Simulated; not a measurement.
Relaxation of C3H10Al2 (intended: SMILES C[C](C)([AlH2])[AlH2]; torsions set: H6-C1-C2-Al4 = 60 deg, Al4-C2-C3-H9 = 180 deg, Al5-C2-Al4-H12 = 120 deg). Method: PBE-D3(BJ)/def2-TZVP, restricted.

Input:
```yaml
crystal:
  periodic: [false, false, false]
  atoms:
    - { symbol: C, position_ang: [0.1999, -0.0738, 1.5487] }
    - { symbol: C, position_ang: [-0.0247, 0.0298, 0.0358] }
    - { symbol: C, position_ang: [-1.0993, 1.0775, -0.2764] }
    - { symbol: Al, position_ang: [-0.5799, -1.7603, -0.6979] }
    - { symbol: Al, position_ang: [1.6983, 0.5211, -0.8803] }
    - { symbol: H, position_ang: [0.9968, -0.8149, 1.7741] }
    - { symbol: H, position_ang: [0.5055, 0.9084, 1.9702] }
    - { symbol: H, position_ang: [-0.7322, -0.3991, 2.0592] }
    - { symbol: H, position_ang: [-0.8073, 2.073, 0.1227] }
    - { symbol: H, position_ang: [-1.2459, 1.1696, -1.3743] }
    - { symbol: H, position_ang: [-2.0699, 0.7879, 0.1812] }
    - { symbol: H, position_ang: [-0.741, -3.0036, 0.2902] }
    - { symbol: H, position_ang: [-0.8547, -1.9393, -2.2608] }
    - { symbol: H, position_ang: [1.7813, 1.8522, -1.7577] }
    - { symbol: H, position_ang: [2.9731, -0.4285, -0.7345] }
basis:
  gaussian: { orbitals: def2-TZVP }
hamiltonian:
  xc: pbe
  dispersion: d3bj
magnetization:
  spin_polarized: false
relax:
  f_tol: 0.004
  max_steps: 150
  escape_saddle: false
```

Output:

```
[...]
these checks for a lower state are left out or cut short: starts, cluster_reference, orbital_swaps, neighbouring_geometries, increment
integrals: 0.18 GiB planned
1498 factors; their error is unknown
mean field: 1.18 GiB planned
mean field -16456.18594721 eV, -604.7536791566 hartree, gradient 2.5e-5 eV, S^2 0.000000; 0 other end points of the search recorded, 0 dependent functions left out
the calculation of the forces begins
reference -16456.18600778 eV, -604.7536813825 hartree; 27, 27 occupied and 200, 200 virtual orbitals, 1498 factors
relax step  20: F+E_penalty+E_count = -16456.53870170 eV  Δ(F+E_penalty+E_count) = -7.247e-2 eV  max|allowed force component| = 2.489e-1 eV/Å  Δτ_max = 0.1954 Å  (31 SCF iters, accepted)
these checks for a lower state are left out or cut short: starts, cluster_reference, orbital_swaps, neighbouring_geometries, increment
integrals: 0.18 GiB planned
1498 factors; their error is unknown
mean field: 1.19 GiB planned
mean field evaluation 160: about -16456.3031 eV, gradient 2.4e-5 eV
mean field -16456.30311220 eV, -604.7579848904 hartree, gradient 2.4e-5 eV, S^2 0.000000; 0 other end points of the search recorded, 0 dependent functions left out
the calculation of the forces begins
reference -16456.30317229 eV, -604.7579870988 hartree; 27, 27 occupied and 200, 200 virtual orbitals, 1498 factors
relax step  21: F+E_penalty+E_count = -16456.65645056 eV  Δ(F+E_penalty+E_count) = -1.177e-1 eV  max|allowed force component| = 3.319e-1 eV/Å  Δτ_max = 0.1961 Å  (30 SCF iters, accepted)
these checks for a lower state are left out or cut short: starts, cluster_reference, orbital_swaps, neighbouring_geometries, increment
integrals: 0.18 GiB planned
1498 factors; their error is unknown
mean field: 1.18 GiB planned
mean field -16456.40433150 eV, -604.7617046311 hartree, gradient 7.4e-6 eV, S^2 0.000000; 0 other end points of the search recorded, 0 dependent functions left out
the calculation of the forces begins
reference -16456.40439159 eV, -604.7617068395 hartree; 27, 27 occupied and 200, 200 virtual orbitals, 1498 factors
relax step  22: F+E_penalty+E_count = -16456.75745268 eV  Δ(F+E_penalty+E_count) = -1.010e-1 eV  max|allowed force component| = 4.379e-1 eV/Å  Δτ_max = 0.1951 Å  (31 SCF iters, accepted)
these checks for a lower state are left out or cut short: starts, cluster_reference, orbital_swaps, neighbouring_geometries, increment
integrals: 0.18 GiB planned
1498 factors; their error is unknown
mean field: 1.18 GiB planned
mean field -16456.45550328 eV, -604.7635851594 hartree, gradient 2.1e-5 eV, S^2 0.000000; 0 other end points of the search recorded, 0 dependent functions left out
the calculation of the forces begins
reference -16456.45556363 eV, -604.7635873771 hartree; 27, 27 occupied and 200, 200 virtual orbitals, 1498 factors
relax step  23: F+E_penalty+E_count = -16456.80836397 eV  Δ(F+E_penalty+E_count) = -5.091e-2 eV  max|allowed force component| = 1.845e-1 eV/Å  Δτ_max = 0.2000 Å  (30 SCF iters, accepted)
these checks for a lower state are left out or cut short: starts, cluster_reference, orbital_swaps, neighbouring_geometries, increment
integrals: 0.18 GiB planned
1498 factors; their error is unknown
mean field: 1.18 GiB planned
mean field -16456.47530485 eV, -604.7643128536 hartree, gradient 2.1e-5 eV, S^2 0.000000; 0 other end points of the search recorded, 0 dependent functions left out
the calculation of the forces begins
reference -16456.47536512 eV, -604.7643150687 hartree; 27, 27 occupied and 200, 200 virtual orbitals, 1498 factors
relax step  24: F+E_penalty+E_count = -16456.82831071 eV  Δ(F+E_penalty+E_count) = -1.995e-2 eV  max|allowed force component| = 4.695e-2 eV/Å  Δτ_max = 0.1745 Å  (30 SCF iters, accepted)
these checks for a lower state are left out or cut short: starts, cluster_reference, orbital_swaps, neighbouring_geometries, increment
integrals: 0.18 GiB planned
1498 factors; their error is unknown
mean field: 1.18 GiB planned
mean field -16456.47661473 eV, -604.7643609907 hartree, gradient 2.1e-5 eV, S^2 0.000000; 0 other end points of the search recorded, 0 dependent functions left out
the calculation of the forces begins
reference -16456.47667503 eV, -604.7643632069 hartree; 27, 27 occupied and 200, 200 virtual orbitals, 1498 factors
relax step  25: F+E_penalty+E_count = -16456.82941410 eV  Δ(F+E_penalty+E_count) = -1.103e-3 eV  max|allowed force component| = 9.726e-3 eV/Å  Δτ_max = 0.0318 Å  (32 SCF iters, accepted)
these checks for a lower state are left out or cut short: starts, cluster_reference, orbital_swaps, neighbouring_geometries, increment
integrals: 0.18 GiB planned
1498 factors; their error is unknown
mean field: 1.18 GiB planned
mean field evaluation 192: about -16456.4767 eV, gradient 2.6e-4 eV
mean field -16456.47667364 eV, -604.7643631556 hartree, gradient 2.1e-5 eV, S^2 0.000000; 0 other end points of the search recorded, 0 dependent functions left out
the calculation of the forces begins
reference -16456.47673394 eV, -604.7643653717 hartree; 27, 27 occupied and 200, 200 virtual orbitals, 1498 factors
relax step  26: F+E_penalty+E_count = -16456.82950628 eV  Δ(F+E_penalty+E_count) = -9.218e-5 eV  max|allowed force component| = 1.651e-3 eV/Å  Δτ_max = 0.0091 Å  (32 SCF iters, accepted)
these checks for a lower state are left out or cut short: starts, cluster_reference, orbital_swaps, neighbouring_geometries, increment
integrals: 0.18 GiB planned
1498 factors; their error is unknown
mean field: 1.18 GiB planned
mean field -16456.47669301 eV, -604.7643638677 hartree, gradient 2.1e-5 eV, S^2 0.000000; 0 other end points of the search recorded, 0 dependent functions left out
the calculation of the forces begins
reference -16456.47675333 eV, -604.7643660842 hartree; 27, 27 occupied and 200, 200 virtual orbitals, 1498 factors
relax step  27: F+E_penalty+E_count = -16456.82950034 eV  Δ(F+E_penalty+E_count) = +5.933e-6 eV  max|allowed force component| = 5.742e-3 eV/Å  Δτ_max = 0.0047 Å  (32 SCF iters, rejected (line search))
these checks for a lower state are left out or cut short: starts, cluster_reference, orbital_swaps, neighbouring_geometries, increment
integrals: 0.18 GiB planned
1498 factors; their error is unknown
mean field: 1.18 GiB planned
mean field -16456.47667520 eV, -604.7643632132 hartree, gradient 2.1e-5 eV, S^2 0.000000; 0 other end points of the search recorded, 0 dependent functions left out
the calculation of the forces begins
reference -16456.47673551 eV, -604.7643654294 hartree; 27, 27 occupied and 200, 200 virtual orbitals, 1498 factors
relax step  28: F+E_penalty+E_count = -16456.82951349 eV  Δ(F+E_penalty+E_count) = -7.214e-6 eV  max|allowed force component| = 1.755e-3 eV/Å  Δτ_max = 0.0023 Å  (32 SCF iters, accepted)
integrals: 0.18 GiB planned
1498 factors; their error is unknown
mean field: 1.18 GiB planned
mean field evaluation 224: about -16456.5110 eV, gradient 3.4e-1 eV
mean field -16456.47667520 eV, -604.7643632132 hartree, gradient 2.1e-5 eV, S^2 0.000000; 1 other end points of the search recorded, 0 dependent functions left out
the calculation of the forces begins
reference -16456.47673551 eV, -604.7643654294 hartree; 27, 27 occupied and 200, 200 virtual orbitals, 1498 factors
Total energy: -16456.82957380 eV, -604.7773319973 hartree
Atom 0 at     0.296274     0.244455     1.653479 Å, force     0.000198     0.000107     0.000289 eV/Å
Atom 1 at    -0.128156     0.146164     0.186511 Å, force     0.000008    -0.000028     0.000083 eV/Å
Atom 2 at    -1.377265     0.989589    -0.078313 Å, force    -0.000320     0.000120    -0.000171 eV/Å
Atom 3 at    -0.041630    -1.662699    -0.674075 Å, force    -0.000117     0.000240     0.000337 eV/Å
Atom 4 at     1.324096     0.198483    -1.194893 Å, force    -0.000408     0.000247     0.000117 eV/Å
Atom 5 at     1.194599    -0.352109     1.882524 Å, force    -0.000171     0.000444    -0.000447 eV/Å
Atom 6 at     0.516258     1.288034     1.944603 Å, force    -0.000034    -0.000010     0.000063 eV/Å
Atom 7 at    -0.504789    -0.100491     2.332830 Å, force     0.000319    -0.000085     0.000121 eV/Å
Atom 8 at    -1.207060     2.055303     0.161487 Å, force    -0.000251    -0.000198    -0.000135 eV/Å
Atom 9 at    -1.713580     0.943178    -1.127159 Å, force     0.000463    -0.000346     0.000424 eV/Å
Atom 10 at    -2.227426     0.666410     0.550169 Å, force     0.000017    -0.000116    -0.000194 eV/Å
Atom 11 at    -0.578243    -3.157700    -0.796258 Å, force    -0.000355     0.000101    -0.000112 eV/Å
Atom 12 at     0.235876    -0.794334    -2.218945 Å, force     0.001755    -0.000555     0.001205 eV/Å
Atom 13 at     2.469851     0.998362    -1.959953 Å, force     0.000281     0.000004     0.000167 eV/Å
Atom 14 at     1.741193    -1.462645    -0.661808 Å, force    -0.001386     0.000076    -0.001747 eV/Å
Dipole moment:    -0.044167     0.050410     0.064301 e Å
```

Vibrations at the relaxed geometry, end of the output:

```
Atom 8 at    -1.207060     2.055302     0.161487 Å, force    -0.000142    -0.000205    -0.000132 eV/Å
Atom 9 at    -1.713580     0.943178    -1.127158 Å, force     0.000474    -0.000316     0.000426 eV/Å
Atom 10 at    -2.227426     0.666410     0.550169 Å, force     0.000044    -0.000205    -0.000211 eV/Å
Atom 11 at    -0.578243    -3.157700    -0.796258 Å, force    -0.000338     0.000100    -0.000102 eV/Å
Atom 12 at     0.235876    -0.794334    -2.218945 Å, force     0.001969    -0.000749     0.000926 eV/Å
Atom 13 at     2.469851     0.998362    -1.959953 Å, force     0.000266     0.000002     0.000156 eV/Å
Atom 14 at     1.741193    -1.462645    -0.661808 Å, force    -0.001209    -0.000174    -0.002031 eV/Å
Dipole moment:    -0.044166     0.050408     0.064300 e Å
Vibrations: 159.68 201.70 232.46 264.38 272.01 289.11 371.02 420.05 422.76 440.42 513.31 517.09 573.66 606.04 883.02 934.51 940.97 971.91 1032.14 1051.00 1098.43 1147.54 1167.53 1345.11 1363.30 1382.80 1422.36 1436.27 1445.82 1454.33 1458.07 1866.15 1873.00 2912.23 2912.75 2949.86 2956.96 2993.71 2995.24 cm⁻¹, zero-point energy 2.930906 eV
```

Outcome: it rearranges (formed Al4–Al5, Al4–H15, Al5–H13); minimum. On the way the run lingered on a plateau 11.7 kcal/mol above its end. The intended structure (SMILES C[C](C)([AlH2])[AlH2]) lies 10.2 kcal/mol higher at this level. Bonds are judged by distance (1.2 times the sum of covalent radii, 1.32 for bridging hydrogen, 1.5 where pieces are held stiffly; atoms across a flat four-ring of two O, N, S or halogen bridges, and doubly bridged s-block atoms, are not joined). Atom labels in these lines count from 1, the log counts from 0.
